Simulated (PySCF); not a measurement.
**Vertical excitation energies**

Species: C5H7F2NOSi.
Bonds: F1–C2, C2–F3, C2–O4, O4–C5, C5–C6 (aromatic), C6–C7 (aromatic), C7–C8 (aromatic), C8–N9 (aromatic), N9–Si10, C5–N9 (aromatic). Hydrogens: H11 on C2; H12 on C6; H13 on C7; H14 on C8; H15, H16, H17 on Si10.

Level of theory: TDDFT B3LYP/def2-SVPD, vertical, gas phase, core orbitals frozen in the response in PySCF. Isolated species at its PBE0-D3(BJ)/def2-SVP geometry (one conformer only).

```tsv
state	E (eV)	E (kJ/mol)	λ (nm)	f	main configurations (H = HOMO, L = LUMO)
S1	5.23	505	237.0	0.0017	H→L (96%)
S2	5.64	544	219.9	0.0055	H→L+2 (60%), H→L+1 (39%)
S3	5.83	562	212.7	0.058	H→L+1 (45%), H→L+2 (30%), H→L+3 (12%)
S4	6.01	580	206.3	0.0021	H→L+3 (74%), H→L+4 (13%)
S5	6.20	598	199.9	0.057	H→L+4 (39%), H-1→L (20%), H-1→L+1 (11%)
S6	6.25	603	198.4	0.010	H-1→L (74%), H-1→L+1 (12%), H→L+4 (8%)
S7	6.33	610	196.0	0.0012	H→L+5 (78%), H→L+6 (9%)
S8	6.39	617	194.0	0.0065	H→L+6 (88%)
S9	6.66	642	186.3	0.085	H-1→L+1 (46%), H→L+4 (18%), H→L+7 (12%)
S10	6.71	647	184.9	0.038	H-1→L+2 (75%), H→L+7 (11%)
```

Triplets, Tamm–Dancoff:

| state | E (eV) | λ (nm) | main configurations (H = HOMO, L = LUMO) |
| --- | --- | --- | --- |
| T1 | 4.12 | 301.0 | H→L+1 (65%), H→L+2 (18%) |
| T2 | 5.20 | 238.5 | H→L (79%) |
| T3 | 5.25 | 236.4 | H→L+4 (26%), H-1→L+1 (23%), H→L (14%) |
| T4 | 5.63 | 220.2 | H→L+2 (76%), H→L+1 (21%) |

The lowest singlet lies at 5.23 eV (237 nm, ultraviolet) and is very weak; its leading configuration is HOMO→LUMO (96%). The most intense listed level is S9 at 6.66 eV (186 nm, f = 0.085), 1.42 eV above S1. Löwdin shares by element: HOMO carbon 78% or more (atoms not listed hold the other 22%); LUMO silicon 38%, hydrogen 30% or more (atoms not listed hold the other 32%). Weighted by f, the mean energy of these states is 6.33 eV. The oscillator strengths of these states sum to 0.266; summed over the whole spectrum of an exact calculation they would give the number of electrons, 84 (Thomas–Reiche–Kuhn). Orbital energies (eV): HOMO-3 -9.86, HOMO-2 -9.61, HOMO-1 -7.12, HOMO -6.07, LUMO -0.01, LUMO+1 0.17, LUMO+2 0.29. All these states lie below the vertical ionisation energy of 8.15 eV (ΔSCF). The window holds the lowest 10 singlets.

Timing: the TDDFT B3LYP/def2-SVPD run behind this (17 atoms in its input) needed 8.5 min of wall time on one thread of Arm Neoverse N1, with a peak memory of 1.2 GiB. The host was shared, so the time is rough.
